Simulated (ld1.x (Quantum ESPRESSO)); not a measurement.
Md (Z = 101) PAW: all-electron and pseudo phase curves

mendelevium, PAW, made with ld1.x (Quantum ESPRESSO) 7.5 (LDA (PZ), scalar-relativistic). Core [Xe] 4f14, reference 5d10 5f13 6s2 6p6 6d1 7s1 7p0. Waves: 6s (bound): rcut 2.00, rcutus 2.45 bohr; 7s (bound): rcut 2.00, rcutus 2.45 bohr; 6p (bound): rcut 2.20, rcutus 3.05 bohr; 7p (bound, empty): rcut 2.20, rcutus 3.05 bohr; 5d (bound): rcut 0.95, rcutus 1.30 bohr; 6d (bound): rcut 0.95, rcutus 1.30 bohr; 5f (bound): rcut 1.35, rcutus 1.40 bohr; 5f channel at 0.15 Ry: rcut 1.35, rcutus 1.40 bohr. Local part: all-electron potential smoothed inside 1.05 bohr (lloc = -1). Core correction: a·sin(br)/r model core inside 0.80 bohr. Augmentation charge: BESSEL, radius 1.05 bohr.

The phase is arctan(r·u′/u) with u = r·R(r), unwrapped; energies in Ry, scanned from -12 to 5 Ry. A pole is an energy at which the radial function vanishes at the test radius. The pseudo phase is shifted by a multiple of π to meet the all-electron one at the reference energy, and phase errors are pseudo minus all-electron; the curves can meet again beyond the range given. Levels narrower than the energy grid can be missing from the lists of poles.

```tsv
channel	radius (bohr)	reference energy (Ry)	poles, all-electron	poles, pseudo	unbroken range about the reference energy with phases within 0.05 rad	phase error 1 Ry above the reference energy (rad)
p	3.29	-0.08	-1.82, 2.68	-1.81, 4.22	-1.9 to 0.2	+0.378
d	3.29	-0.06	0.62	0.62, 4.98	the whole range	-0.000
f	3.29	-0.42	-0.40, 3.12	-0.40, 3.11	the whole range	-0.000
```

The ghost test of this file was not conclusive. Its overlap operator is not positive definite in a basis up to 400 Ry (lowest eigenvalue s -0.14, p -1.26), so the file is unfit for use: the generalised eigenproblem breaks down once the basis is large enough, and its test numbers describe a broken file.

Phases in the p channel:

| E (Ry) | all-electron | pseudo |
| --- | --- | --- |
| -12.00 | 1.481 | 1.482 |
| -11.76 | 1.480 | 1.481 |
| -11.52 | 1.479 | 1.480 |
| -11.28 | 1.478 | 1.479 |
| -11.04 | 1.477 | 1.478 |
| -10.80 | 1.476 | 1.477 |
| -10.56 | 1.475 | 1.476 |
| -10.32 | 1.474 | 1.474 |
| -10.08 | 1.473 | 1.473 |
| -9.84 | 1.471 | 1.472 |
| -9.60 | 1.470 | 1.471 |
| -9.36 | 1.469 | 1.469 |
| -9.12 | 1.467 | 1.468 |
| -8.88 | 1.466 | 1.467 |
| -8.64 | 1.464 | 1.465 |
| -8.40 | 1.463 | 1.464 |
| -8.16 | 1.461 | 1.462 |
| -7.92 | 1.459 | 1.460 |
| -7.68 | 1.457 | 1.459 |
| -7.44 | 1.455 | 1.457 |
| -7.20 | 1.453 | 1.455 |
| -6.96 | 1.451 | 1.453 |
| -6.72 | 1.449 | 1.451 |
| -6.48 | 1.446 | 1.448 |
| -6.24 | 1.444 | 1.446 |
| -6.00 | 1.441 | 1.443 |
| -5.76 | 1.438 | 1.441 |
| -5.52 | 1.435 | 1.438 |
| -5.28 | 1.431 | 1.435 |
| -5.04 | 1.427 | 1.431 |
| -4.80 | 1.423 | 1.428 |
| -4.56 | 1.419 | 1.424 |
| -4.32 | 1.414 | 1.419 |
| -4.08 | 1.408 | 1.415 |
| -3.84 | 1.402 | 1.409 |
| -3.60 | 1.395 | 1.403 |
| -3.36 | 1.386 | 1.396 |
| -3.12 | 1.376 | 1.387 |
| -2.88 | 1.363 | 1.376 |
| -2.64 | 1.345 | 1.360 |
| -2.40 | 1.315 | 1.334 |
| -2.16 | 1.240 | 1.266 |
| -1.92 | -0.860 | -0.831 |
| -1.68 | -1.700 | -1.687 |
| -1.44 | -1.768 | -1.750 |
| -1.20 | -1.809 | -1.789 |
| -0.96 | -1.847 | -1.828 |
| -0.72 | -1.891 | -1.875 |
| -0.48 | -1.949 | -1.940 |
| -0.24 | -2.034 | -2.032 |
| 0.00 | -2.174 | -2.174 |
| 0.24 | -2.439 | -2.403 |
| 0.48 | -2.976 | -2.784 |
| 0.72 | -3.697 | -3.311 |
| 0.96 | -4.143 | -3.779 |
| 1.20 | -4.362 | -4.076 |
| 1.44 | -4.482 | -4.254 |
| 1.68 | -4.558 | -4.368 |
| 1.92 | -4.611 | -4.446 |
| 2.16 | -4.650 | -4.503 |
| 2.40 | -4.682 | -4.547 |
| 2.64 | -4.708 | -4.581 |
| 2.88 | -4.732 | -4.609 |
| 3.12 | -4.754 | -4.633 |
| 3.36 | -4.776 | -4.654 |
| 3.60 | -4.799 | -4.672 |
| 3.84 | -4.824 | -4.688 |
| 4.08 | -4.852 | -4.704 |
| 4.32 | -4.886 | -4.718 |
| 4.56 | -4.931 | -4.732 |
| 4.80 | -4.996 | -4.747 |

The run behind this needed 8.8 s of wall time on one thread (processor not recorded).
